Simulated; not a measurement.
All-electron atom: Np I in [Rn] 5f4 6d1 7s2. All-electron calculation, scalar-relativistic Kohn-Sham, r2SCAN, spin-unpolarised, spherical densities, finite nucleus; meta-GGA in the generalised Kohn-Sham scheme; Fermi nuclear charge, rms radius 5.7436 fm. Program: a radial shooting solver on a logarithmic mesh with Libxc functionals.

Unscreened Slater integrals over Kohn-Sham orbitals (cm^-1). Empty in this configuration: 7p.

| integral | value |
|---|---|
| F0(6d,6d) | 62188 |
| F2(6d,6d) | 31178 |
| F4(6d,6d) | 20181 |
| F0(6d,5f) | 79188 |
| F2(6d,5f) | 25076 |
| F4(6d,5f) | 13346 |
| G1(6d,5f) | 16434 |
| G3(6d,5f) | 11589 |
| G5(6d,5f) | 8533.7 |
| F0(6d,7s) | 53518 |
| G2(6d,7s) | 21215 |
| F0(6d,6p) | 76688 |
| F2(6d,6p) | 32928 |
| G1(6d,6p) | 33880 |
| G3(6d,6p) | 21017 |
| F0(6d,7p) | 41550 |
| F2(6d,7p) | 16038 |
| G1(6d,7p) | 12371 |
| G3(6d,7p) | 8542.1 |
| F0(5f,5f) | 143520 |
| F2(5f,5f) | 69713 |
| F4(5f,5f) | 44951 |
| F6(5f,5f) | 32794 |
| F0(5f,7s) | 61756 |
| G3(5f,7s) | 4022.4 |
| F0(5f,6p) | 121580 |
| F2(5f,6p) | 55584 |
| G2(5f,6p) | 39747 |
| G4(5f,6p) | 28762 |
| F0(5f,7p) | 45079 |
| F2(5f,7p) | 6992.3 |
| G2(5f,7p) | 1826.7 |
| G4(5f,7p) | 1597.8 |
| F0(7s,7s) | 48880 |
| F0(7s,6p) | 60472 |
| G1(7s,6p) | 5330.6 |
| F0(7s,7p) | 39700 |
| G1(7s,7p) | 22117 |
| F0(6p,6p) | 110990 |
| F2(6p,6p) | 60543 |
| F0(6p,7p) | 44459 |
| F2(6p,7p) | 9000.0 |
| G0(6p,7p) | 1472.6 |
| G2(6p,7p) | 1993.0 |
| F0(7p,7p) | 34658 |
| F2(7p,7p) | 18600 |

Derived for the open shells (J is the average intra-shell exchange parameter used in DFT+U). 5f: F4/F2 = 0.645, F6/F2 = 0.470, J = (286 F2 + 195 F4 + 250 F6)/6435 = 5735 cm^-1. 6d: Racah B = F2/49 - 5 F4/441 = 407.5 cm^-1, C = 35 F4/441 = 1602 cm^-1, C/B = 3.93, F4/F2 = 0.647, J = (F2 + F4)/14 = 3669 cm^-1.

The run behind this took 0.18 s of wall time on one thread (processor not recorded).
